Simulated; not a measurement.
The same group exchange along the group F, Cl, Br.

Program: an electronic-structure code. Geometries: PBE0-D4/def2-TZVP. ΔE: electronic, gas phase. CBS: MP2 limit from def2 TZ/QZ plus the TZ coupled-cluster correction, frozen cores. This one scheme is used for every species. DFT in def2-TZVPP. For Br outer-core shells are correlated without core-valence functions, which leaves a few kJ/mol of doubt a bond. Scalar relativity is left out up to krypton. Each species was taken in one conformer, which may not be the lowest.

```csv
reaction,CCSD/CBS(def2) (kJ/mol),ωB97M-V (kJ/mol),revPBE-D4 (kJ/mol),ωB97X-V (kJ/mol),CCSD(T)/CBS(def2) (kJ/mol)
`[NH2][Al]([F])[F]` + CH₄ → `[CH3][Al]([F])[F]` + NH₃,90,85,80,87,88
`[NH2][Al]([Cl])[Cl]` + CH₄ → `[CH3][Al]([Cl])[Cl]` + NH₃,93,90,85,91,91
`[NH2][Al]([Br])[Br]` + CH₄ → `[CH3][Al]([Br])[Br]` + NH₃,92,90,85,92,91
```

Largest T1 diagnostic: 0.012, for `[CH3][Al]([F])[F]`.

Wall-clock times of runs on species here: PBE0-D4/def2-TZVP vibrational analysis (8 runs), 1.7 s to 3.2 min each. They ran on 2 to 4 threads of various AMD EPYC and Arm Neoverse processors (where recorded). Some shared hosts; development build.
